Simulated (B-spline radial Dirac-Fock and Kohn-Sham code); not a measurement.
Electron momentum distribution of Sg⁷⁵⁺: Compton profiles

System: Sg⁷⁵⁺, 1s2 2s2 2p6 3s2 3p6 3d10 4s2 4p1 (predicted ground configuration).

The computed values come from an atomic code on a B-spline grid: the impulse approximation on relativistic Hartree-Fock (Dirac-Fock) wave functions, averaged over the configuration. pz is in atomic units of momentum; subshell profiles are per electron, for a selection of subshells; open shells are spread over both j values by their weights.

| pz | J total | J 1s1/2 | J 3d5/2 | J 4s1/2 | J 4p3/2 |
| --- | --- | --- | --- | --- | --- |
| 0 | 0.7962 | 0.00581 | 0.0204 | 0.0764 | 0.0532 |
| 0.6 | 0.7939 | 0.00581 | 0.0204 | 0.0755 | 0.0532 |
| 0.8 | 0.7921 | 0.00581 | 0.0204 | 0.0748 | 0.0532 |
| 1 | 0.7899 | 0.00581 | 0.0204 | 0.0738 | 0.0531 |
| 1.2 | 0.7871 | 0.00581 | 0.0204 | 0.0727 | 0.0531 |
| 1.4 | 0.7840 | 0.00581 | 0.0204 | 0.0714 | 0.0531 |
| 1.6 | 0.7803 | 0.00581 | 0.0204 | 0.0699 | 0.0530 |
| 1.8 | 0.7763 | 0.00581 | 0.0204 | 0.0683 | 0.0529 |
| 2 | 0.7719 | 0.00580 | 0.0204 | 0.0665 | 0.0528 |
| 2.5 | 0.7591 | 0.00580 | 0.0204 | 0.0615 | 0.0523 |
| 3 | 0.7445 | 0.00580 | 0.0204 | 0.0559 | 0.0515 |
| 4 | 0.7111 | 0.00579 | 0.0204 | 0.0441 | 0.0487 |
| 5 | 0.6751 | 0.00578 | 0.0204 | 0.0330 | 0.0439 |
| 7 | 0.6061 | 0.00576 | 0.0203 | 0.0173 | 0.0306 |
| 10 | 0.5221 | 0.00571 | 0.0198 | 0.0108 | 0.0126 |
| 15 | 0.3982 | 0.00558 | 0.0173 | 0.00870 | 0.00607 |
| 20 | 0.2797 | 0.00541 | 0.0128 | 0.00320 | 0.00476 |
| 30 | 0.1365 | 0.00497 | 0.00490 | 0.00121 | 0.000761 |
| 40 | 0.07282 | 0.00445 | 0.00152 | 0.000757 | 0.000480 |
| 60 | 0.02591 | 0.00334 | 0.000152 | 8.32e-05 | 0.000253 |
| 100 | 0.006884 | 0.00167 | 3.76e-06 | 3.45e-05 | 2.68e-05 |

J(0) = 0.7962. The 4s1/2 subshell gives the largest part, 19 %.

Mean momentum ⟨p⟩ by subshell (a.u.): 1s1/2 152, 2s1/2 53.7, 2p1/2 68.7, 2p3/2 49.1, 3s1/2 26.3, 3p1/2 31.0, 3p3/2 25.4, 3d3/2 30.2, 3d5/2 28.8, 4s1/2 16.2, 4p1/2 18.2, 4p3/2 16.1.
